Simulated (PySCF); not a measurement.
A side-by-side comparison of computed properties.

First species: C6H9F.
SMILES: `C=C/C=C/CCF`

Second species: C₄H₁₃NOSi.
SMILES: `CCO[Si@H](N)CC`

Levels: PBE0/def2-SVPD for dipole moment, HOMO energy, LUMO energy, HOMO–LUMO gap, static isotropic polarisability and electronic spatial extent ⟨r²⟩ about the centre of nuclear charge; TDDFT PBE0/def2-SVPD for lowest singlet excitation; TDA PBE0/def2-SVPD for lowest triplet excitation (Tamm–Dancoff); GFN2-xTB for rotational constant A and rotational constant C. Geometries: GFN2-xTB. Each species is one conformer at its optimised geometry, gas phase, non-relativistic unless stated; the electronic structure was computed with PySCF and density fitting.

The conformers computed, where there is a choice (atom-mapped SMILES and torsion angles):
- `[CH2:1]=[CH:2]/[CH:3]=[CH:4]/[CH2:5][CH2:6][F:7]`: C1–C2–C3–C4 179°, C3–C4–C5–C6 -121°, C4–C5–C6–F7 -66°
- `[CH3:1][CH2:2][O:3][Si@H:4]([NH2:5])[CH2:6][CH3:7]`: C1–C2–O3–Si4 134°, C2–O3–Si4–N5 62°, O3–Si4–C6–C7 -61°, H–N5–Si4–O3 -177°, H–N5–Si4–O3 47°

Values for the first species:

* Dipole moment: 1.66 D
* HOMO energy: -6.68 eV
* LUMO energy: -0.80 eV
* HOMO–LUMO gap: 5.88 eV
* Lowest singlet excitation: 5.73 eV
* Lowest triplet excitation (Tamm–Dancoff): 3.17 eV
* Static isotropic polarisability: 82.0 au
* Electronic spatial extent ⟨r²⟩ about the centre of nuclear charge: 1260 bohr²
* Rotational constant A: 9.155 GHz
* Rotational constant C: 0.886 GHz

Q: Estimate the same properties for the second species, and the change in each.

A: 
| property | first | second | second less first |
| --- | --- | --- | --- |
| dipole moment | 1.66 D | 1.20 D | -0.46 D |
| HOMO energy | -6.68 eV | -7.30 eV | -0.62 eV |
| LUMO energy | -0.80 eV | 0.53 eV | +1.33 eV |
| HOMO–LUMO gap | 5.88 eV | 7.83 eV | +1.95 eV |
| lowest singlet excitation | 5.73 eV | 6.55 eV | +0.82 eV |
| lowest triplet excitation (Tamm–Dancoff) | 3.17 eV | 6.23 eV | +3.06 eV |
| static isotropic polarisability | 82.0 au | 86.5 au | +4.5 au |
| electronic spatial extent ⟨r²⟩ about the centre of nuclear charge | 1260 bohr² | 1218 bohr² | -42 bohr² |
| rotational constant A | 9.155 GHz | 2.349 GHz | -6.806 GHz |
| rotational constant C | 0.886 GHz | 1.058 GHz | +0.172 GHz |

On the first: In wavenumbers S1 is 46200 cm⁻¹ (1 eV = 8065.54 cm⁻¹).

On the second: S1 lies 1.28 eV below the HOMO–LUMO gap; its leading configuration is HOMO→LUMO, weight 0.84. No computed singlet falls in the visible range (750 to 380 nm, 1.65 to 3.26 eV); S1 lies 3.29 eV above its blue end.

Of two timed runs behind this (TDDFT PBE0/def2-SVPD; inputs of 16 to 20 atoms), the shorter took 17 s of wall time and the longer 66 s, on one thread of AMD EPYC 9R45 or Intel Xeon Platinum 8488C. The hosts were shared with other jobs, which can slow a run.
